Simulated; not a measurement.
Cost and result up the ladder for TiO(hfac)2 (C10H2F12O5Ti) (30 atoms). The state is a singlet with charge 0. Geometry: r2SCAN-D4/def2-SVP.

```xyz
30

Ti   -0.121    0.833    0.109
O    -0.349    2.396    0.314
O    -1.046   -0.050    1.669
C    -0.635   -0.410    2.809
C    -1.744   -0.921    3.738
F    -2.311   -2.005    3.202
F    -2.679    0.017    3.888
F    -1.270   -1.245    4.947
C     0.696   -0.402    3.244
C     1.706   -0.023    2.351
C     3.178   -0.111    2.774
F     3.759    1.082    2.646
F     3.817   -0.983    1.988
F     3.308   -0.513    4.044
O     1.535    0.379    1.165
H     0.947   -0.737    4.248
O     0.956    0.667   -1.588
C     0.621    0.507   -2.796
C     1.794    0.579   -3.783
F     2.661   -0.402   -3.517
F     2.422    1.748   -3.657
F     1.386    0.450   -5.051
C    -0.674    0.251   -3.264
C    -1.716    0.093   -2.342
C    -3.119   -0.294   -2.827
F    -4.006    0.616   -2.424
F    -3.459   -1.479   -2.310
F    -3.178   -0.382   -4.161
O    -1.622    0.215   -1.087
H    -0.858    0.123   -4.329
```

The program on 2 threads of AMD EPYC 7R13 on a shared host and a share (18 GiB) of an NVIDIA H100 80GB HBM3. Times are rough, and most runs start from the orbitals of an earlier one. r2SCAN0-D4/def2-TZVP serves as the yardstick here, not as an exact answer. Differences are given only for rows in sets of like size (and for xTB, whose basis is part of the method), since another set adds its own error. Binding counts from free atoms at the same level (Ti triplet, O triplet, C triplet, F doublet, H doublet; other spins of the atoms weren't run), without zero-point energy or a counterpoise term.

The 6-31G sets use Cartesian d functions. B3LYP takes the VWN-RPA correlation. Correlated methods freeze 32 core orbitals; core or outer-core shells of Ti are correlated, in sets that lack core-valence functions. The rows differ in basis, and correlated rows in double-zeta sets carry the largest basis error. Single mean-field runs in def2-SVP, def2-TZVP are fitted with def2-universal-jkfit.

Correlated methods converge slowly with the basis, most of all in double-zeta sets.

```tsv
level	functions	binding energy per atom (eV)	difference from r2SCAN0-D4/def2-TZVP (eV)	remarks
B3LYP-D4/def2-TZVP	894	4.92	0.10	–
HF/6-31G	276	2.66	–	–
PBE-D4/def2-SVP	419	5.44	–	–
HF/STO-3G	155	3.35	–	–
PBE0-D4/def2-TZVP (with forces)	894	5.01	0.19	–
MP2/def2-SVP	419	5.00	–	test for broken spin undecided
PBE0-D4/def2-SVP	419	5.14	–	–
B3LYP-D4/6-31G	276	4.60	–	–
r2SCAN0-D4/def2-TZVP	894	4.82	0.00	–
```

(1) Estimate how long each takes.

Answers

(1) HF/STO-3G 2.8 s; HF/6-31G 3.6 s; PBE-D4/def2-SVP 5.5 s; PBE0-D4/def2-SVP 5.5 s; B3LYP-D4/6-31G 5.5 s; MP2/def2-SVP 7 s; PBE0-D4/def2-TZVP (with forces) 9.5 s; B3LYP-D4/def2-TZVP 11 s; r2SCAN0-D4/def2-TZVP 11 s. On shared hardware such times vary by a factor of up to 3.
